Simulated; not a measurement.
The first iterations of a band of AlH3O3 + CH4 (12 atoms, charge 0, multiplicity 1).

Level of theory: UKS BLYP-D4/6-31G* in the program.

```
movable images  : 7
climbing image  : yes
spring          : 5.0 eV/Å²
optimiser       : quadratic models (default)
start path      : through a guess of the saddle point
force threshold : 0.05 eV/Å
iteration limit : 60
end points      : relaxed
```

Initial state:

```xyz
12
Properties=species:S:1:pos:R:3
Al 1.163 0.447 0.061
O 0.641 1.983 -0.525
O 1.234 0.150 1.759
O 1.722 -0.751 -1.046
H -1.652 0.388 -0.458
C -1.690 -0.650 -0.088
H 0.669 2.127 -1.491
H 0.962 0.876 2.353
H 2.070 -1.583 -0.672
H -2.733 -1.003 -0.107
H -1.312 -0.688 0.946
H -1.073 -1.296 -0.733
```

Final state:

```xyz
12
Properties=species:S:1:pos:R:3
Al 0.401 -0.060 0.274
O 0.130 1.614 -0.896
O 1.224 0.409 1.737
O 1.556 -0.473 -1.020
H -0.692 1.542 -1.430
C -1.387 -0.894 0.252
H 0.867 1.225 -1.462
H 0.697 0.534 2.548
H 2.476 -0.653 -0.747
H -2.166 -0.272 0.730
H -1.379 -1.860 0.789
H -1.728 -1.113 -0.777
```

| iteration | highest image above the first end (eV) | largest band force component (eV/Å) |
| --- | --- | --- |
| 1 | 2.953 | 7.292 |
| 2 | 2.026 | 2.197 |
| 3 | 1.923 | 3.580 |
| 4 | 1.633 | 0.920 |
| 5 | 1.445 | 0.788 |

Does the band converge within its limit, and where does its top end?

It converged. It ended after 15 iterations with the highest image 1.502 eV above the first end. A vibrational analysis at the climbing image gives one clearly imaginary mode, 1147i cm⁻¹: a first-order saddle point. The orbitals stay closed-shell, which can raise the energy where a bond breaks towards radicals; this wasn't checked here.

Run time: 9.5 min on 2 threads of Arm Neoverse N1, with other jobs on the host, peak memory 0.29 GiB.
